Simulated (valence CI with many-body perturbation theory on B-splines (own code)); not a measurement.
**Sensitivity of CI+MBPT for Cf34+**

Calculated by configuration interaction combined with many-body perturbation theory (CI+MBPT): four valence electrons over a frozen Dirac-Fock core [Kr] 4d10 4f14, a basis of 6 s, 6 p, 5 d, 3 f, 1 g functions for each j, with the one-electron correlation potential Σ1, the two-electron term Σ2, the three-electron term Σ3, Breit, model QED; selected CI, second order for the rest, scaled by the run's own slope (own B-spline code, finite nucleus).

The last digits are not significant, and no measured levels were compared; by estimate large intervals hold to a few tenths of a per cent, small ones and those within an open d or f shell to about a per cent. The list stops below the first excitations out of the core.

The reference run has the lowest level (5s^2 5p1/2^2) J=0 and an ionisation energy of 1260.54 eV. Its largest variational space holds 6643 state functions.

Levels are named by their leading jj configuration (3d3/2^4 stands for four electrons in 3d with j = 3/2), which in mixed levels can hold well under half, so a name can repeat and another be missing.

Changed runs:
A. factor on the speed of light 1 → 100; QED terms on → off
B. Davidson tolerance 2e-05 → 0.0003; lowest core n in screening and Σ2 2 → 4
C. orbitals per symmetry with explicit Σ2 and valence Breit (the others get mean screening factors) 5 → 2; highest l with Σ1, explicit Σ2 and valence Breit (higher l get mean screening factors) 3 → 2
D. Davidson iteration limit 60 → 1 (bad on purpose)

Excitation energies of the reference run in cm⁻¹, and shifts in cm⁻¹:

```tsv
Level	Reference	A	B	C	D
(5s^2 5p1/2 5p3/2) J=1	843360	-843339	+127	+80	+27
(5s^2 5p1/2 5p3/2) J=2	866850		+147	+96	+85
(5s 5p1/2^2 5p3/2) J=2	1482840		+94	+76	+168
(5s 5p1/2^2 5p3/2) J=1	1560530	-1050089	+327	+88	+82
(5s^2 5p3/2^2) J=2	1728950		+281	+186	+71
(5s^2 5p3/2^2) J=0	1780160	-1690910	+330	+231	+3.4
Ionisation energy (eV)	1260.54	-124.79	+0.06	+0.046	-0.00047
```

A blank means that the level has no clear partner in that run.

Run D: The Davidson iterations stopped at their limit.

Run times: 5 timed runs behind this (1 unconverged or failed) lasted 29 to 61 s of wall time each (median 57 s), on one thread of Arm Neoverse V2. The hosts were shared with other jobs.
